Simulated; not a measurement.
Input (CCSD(T)/aug-cc-pVDZ):

Input:
```yaml
crystal:
  periodic: [false, false, false]
  atoms:
    - {symbol: Br, position_ang: [-0.00000000, -0.00000000, -1.72518901]}
    - {symbol: H, position_ang: [0.00000000, 0.00000000, 0.00000000]}
    - {symbol: Br, position_ang: [0.00000000, 0.00000000, 1.72518901]}
basis:
  gaussian:
    orbitals: aug-cc-pVDZ
total_charge: -1
magnetization: {spin_polarized: true, initial_magnetization: 2}
correlation: {method: ccsd_t, electrons: outside_noble_gas}
```

Output:

```
Functional definition: HF
integrals: 0.12 GiB planned
873 factors; integrals over basis functions are off by at most 1.0e-3 eV
mean field: 0.42 GiB planned
mean field evaluation 1: about -140007.7259 eV, gradient 1.5e1 eV
mean field evaluation 2: about -140007.7271 eV, gradient 1.5e1 eV
mean field evaluation 4: about -140009.7341 eV, gradient 1.8e0 eV
mean field evaluation 8: about -140009.8183 eV, gradient 2.0e-1 eV
mean field evaluation 16: about -140009.4704 eV, gradient 6.5e0 eV
mean field evaluation 32: about -140009.6633 eV, gradient 1.5e0 eV
mean field evaluation 64: about -140008.8406 eV, gradient 7.5e-2 eV
mean field evaluation 96: about -140008.6830 eV, gradient 6.2e-2 eV
mean field evaluation 128: about -140007.8893 eV, gradient 2.6e-4 eV
mean field evaluation 160: about -140007.4072 eV, gradient 3.2e-4 eV
mean field evaluation 192: about -140008.0109 eV, gradient 2.8e0 eV
mean field evaluation 224: about -140007.0633 eV, gradient 1.2e-1 eV
mean field evaluation 256: about -140007.1456 eV, gradient 7.7e-4 eV
a density is far from that of the atoms, so the factors are made again for it
889 factors; integrals over basis functions are off by at most 1.0e-3 eV
mean field: 0.42 GiB planned
mean field evaluation 288: about -140009.6238 eV, gradient 1.1e0 eV
mean field evaluation 320: about -140009.6037 eV, gradient 4.0e-1 eV
mean field evaluation 352: about -140008.8317 eV, gradient 7.9e-1 eV
mean field evaluation 384: about -140007.8893 eV, gradient 5.2e-3 eV
mean field evaluation 416: about -140007.4072 eV, gradient 8.9e-3 eV
mean field evaluation 448: about -140007.1456 eV, gradient 7.7e-4 eV
mean field evaluation 480: about -140007.0510 eV, gradient 1.7e-1 eV
mean field evaluation 512: about -140008.6831 eV, gradient 8.8e-4 eV
mean field -140009.82071535 eV, -5145.2660092242 hartree, gradient 1.3e-6 eV, S^2 2.077046; 17 other end points of the search recorded, 0 dependent functions left out
determinant -140009.82071535 eV, -5145.2660092242 hartree, with singles and doubles -140017.77822084 eV, -5145.5584421570 hartree
determinant -140009.60915011 eV, -5145.2582343450 hartree, with singles and doubles -140017.40776578 eV, -5145.5448281849 hartree
determinant -140008.84078071 eV, -5145.2299972902 hartree, with singles and doubles -140017.32514030 eV, -5145.5417917545 hartree
determinant -140008.68307503 eV, -5145.2242017134 hartree, with singles and doubles -140016.76574959 eV, -5145.5212345247 hartree
determinant -140008.57352489 eV, -5145.2201758199 hartree, with singles and doubles -140016.46646284 eV, -5145.5102359398 hartree
determinant -140008.30622729 eV, -5145.2103528144 hartree, with singles and doubles -140016.87405221 eV, -5145.5252145728 hartree
determinant -140007.88925924 eV, -5145.1950295212 hartree, with singles and doubles -140015.71420131 eV, -5145.4825908383 hartree
determinant -140007.40718892 eV, -5145.1773137639 hartree, with singles and doubles -140016.09577865 eV, -5145.4966135471 hartree
determinant -140007.14558951 eV, -5145.1677001626 hartree, with singles and doubles -140014.96440007 eV, -5145.4550361512 hartree
determinant -140007.06656127 eV, -5145.1647959287 hartree, with singles and doubles -140015.52898492 eV, -5145.4757842617 hartree
determinant -140009.82071535 eV, -5145.2660092242 hartree, with singles and doubles -140017.78302417 eV, -5145.5586186761 hartree
determinant -140009.60915011 eV, -5145.2582343450 hartree, with singles and doubles -140017.42179751 eV, -5145.5453438411 hartree
determinant -140008.84078071 eV, -5145.2299972902 hartree, with singles and doubles -140017.33854116 eV, -5145.5422842269 hartree
28 core orbitals not correlated
reference -140009.82071535 eV, -5145.2660092242 hartree; 9, 7 occupied and 44, 46 virtual orbitals, 889 factors
second order -7.03865232 eV of doubles, -0.00000000 eV of singles
coupled cluster: 0.22 GiB planned
cycle   1  -7.96230876 eV  change    5.3e-8 eV  update   2.9e-6
coupled cluster: 0.22 GiB planned
perturbative correction -0.25020691 eV, -0.0091949343 hartree
Total energy: -140018.03323102 eV, -5145.5678136084 hartree
```

This state (charge -1, triplet) is run at the relaxed geometry of the species with charge -1 and multiplicity 1, and is a spin state other than that species' own.
